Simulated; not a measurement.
`[CH3][Al]([F])[SH]` + `C[O][Ga]([F])[SH]` → `C[O][Al]([CH3])[F]` + `[F][Ga]([SH])[SH]`  (redistribution)

Program: an electronic-structure code. Geometries: PBE0-D4/def2-TZVP. ΔE: electronic, gas phase. CBS: MP2 limit from def2 TZ/QZ plus the TZ coupled-cluster correction, frozen cores. DFT in def2-TZVPP. HSE06 is defined as in plane-wave codes. For Ga outer-core shells are correlated without core-valence functions, which leaves a few kJ/mol of doubt a bond. Scalar relativity is left out up to krypton. One conformer a species, not always the lowest.

| level | ΔE (kJ/mol) |
| --- | --- |
| r2SCANh-D4 | -61.1 |
| ωB97M-V | -61.9 |
| HSE06 | -60.3 |
| MP2/def2-QZVPP | -58.4 |

(1) What does CCSD(T)/CBS give? (An estimate is asked.)

Largest T1 diagnostic among the species: 0.014.

## Answers

(1) The calculation gave: -58.4 kJ/mol. The listed levels differ from it by -2.7, -3.5, -1.9, 0.0 kJ/mol.

From BLYP to BHLYP (50 % exact exchange), in def2-TZVPP and without D4, ΔE moves by −3.2 kJ/mol. In def2-TZVPP, CCSD(T) changes the Hartree–Fock value by +7.4 kJ/mol (the triples alone add +1.6 kJ/mol) and MP2 changes it by +6.6 kJ/mol. Leaving LDA and LC-ωPBE aside and taking each functional with its dispersion term where it has one, the values, not all of them listed here, spread over 9.5 kJ/mol, from BHLYP-D4 to revPBE-D4.

CCSD(T)/CBS has its own doubt, a few kJ/mol and more with outer-core shells, so smaller differences from it don't rank the levels.

Wall times of runs on species here (6 to 11 atoms): revPBE-D4/def2-TZVPP single point (4 runs), 1.1 to 2.7 s each on 2 to 4 threads; PBE0-D4/def2-TZVP vibrational analysis (4 runs), 51 s to 1.7 min each on 2 to 4 threads, plus one NVIDIA H100 GPU for one of the runs. They ran on AMD EPYC 7R13 or Arm Neoverse V2 (where recorded). Some hosts and some GPUs were shared, and the program was a development build.
